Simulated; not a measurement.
```yaml
crystal:
  periodic: [false, false, false]
  atoms:
    - {symbol: Be, position_ang: [0.289721, -0.382680, -0.002201]}
    - {symbol: C, position_ang: [0.272903, -0.377343, 1.670174]}
    - {symbol: C, position_ang: [-0.855098, -0.205909, 2.383872]}
    - {symbol: H, position_ang: [1.186782, -0.513999, 2.269629]}
    - {symbol: H, position_ang: [-1.833328, -0.059425, 1.907629]}
    - {symbol: H, position_ang: [-0.872932, -0.201348, 3.482048]}
    - {symbol: C, position_ang: [0.279767, -0.352691, -1.674376]}
    - {symbol: C, position_ang: [0.416994, 0.784703, -2.380530]}
    - {symbol: H, position_ang: [0.159749, -1.264915, -2.279887]}
    - {symbol: H, position_ang: [0.544227, 1.762453, -1.897820]}
    - {symbol: H, position_ang: [0.411204, 0.811154, -3.478528]}
basis:
  gaussian: {orbitals: "6-31++G**"}
hamiltonian: {xc: {name: BLYP}}
scf: {lower_state_search: full}
```

```sh
$ dft run in.yaml --threads 2 --pin off --events-out ev --progress --plain --max-ram 4352MiB
```

Shortened log:

```
Functional definition: BLYP
1296 factors; their error is unknown
mean field evaluation 1: about -4622.9294 eV, gradient 8.8e1 eV
mean field evaluation 2: about -4570.7312 eV, gradient 1.5e2 eV
mean field evaluation 4: about -4641.5397 eV, gradient 2.9e1 eV
mean field evaluation 8: about -4643.7845 eV, gradient 3.1e-1 eV
mean field evaluation 16: about -4643.7847 eV, gradient 1.0e-4 eV
mean field -4643.78470796 eV, -170.6559403471 hartree, gradient 1.4e-5 eV, S^2 0.000000; 0 other end points of the search recorded, 0 dependent functions left out
reference -4643.78523238 eV, -170.6559596193 hartree; 17, 17 occupied and 114, 114 virtual orbitals, 1296 factors
Total energy: -4643.78523238 eV, -170.6559596193 hartree
```

Hardware: 2 threads of Arm Neoverse N1 on a shared host. Wall time 4 s.

The 6-31G sets use Cartesian d functions.
